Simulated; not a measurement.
One start relaxed at several levels (unnamed code in def2-TZVP; the program runs unrestricted): TiC, multiplicity 5.

```xyz
2

Ti    -0.0125    -0.0005    -1.1776
C      0.0125     0.0005     1.1776
```
Charge 0, spin multiplicity 5.

Bonds are judged by distance (1.2 times the sum of covalent radii, 1.32 for bridging hydrogen, 1.5 where pieces are held stiffly; atoms across a flat four-ring of two O, N, S or halogen bridges, and doubly bridged s-block atoms, are not joined).

The multiplicity alone is fixed; the levels may sit in different spatial states.

```
level         first stationary point  lowering from it (kcal/mol)  final structure  point group  C–Ti bonds (Å)  lowest mode (cm⁻¹)  rough cost (core-s, shared machine)
------------  ----------------------  ---------------------------  ---------------  -----------  --------------  ------------------  -----------------------------------
PBE                          minimum                          0.0       same bonds          C∞v           1.827                 798                                   30
r2SCAN                       minimum                          0.0       same bonds          C∞v           1.821                 810                                   90
B3LYP (VWN5)                 minimum                          0.0       same bonds          C∞v           1.819                 822                                   30
PBE0                         minimum                          0.0       same bonds          C∞v             ___                 ___                                   30
```

### Question
Estimate the withheld PBE0 entries.

### Answer

- PBE0, C–Ti bonds (Å): 1.805
- PBE0, lowest mode (cm⁻¹): 841

PBE: At this level the state lies 17.0 kcal/mol above the end found at multiplicity 1, a state with doubts of its own.
PBE, B3LYP (VWN5): At the end point <S²> = 6.01.
r2SCAN: At this level the state lies 8.91 kcal/mol above the end found at multiplicity 3.
r2SCAN, PBE0: At the end point <S²> = 6.02.
B3LYP (VWN5): At this level the state lies 11.2 kcal/mol above the end found at multiplicity 3.
PBE0: At this level the state lies 9.56 kcal/mol above the end found at multiplicity 3.
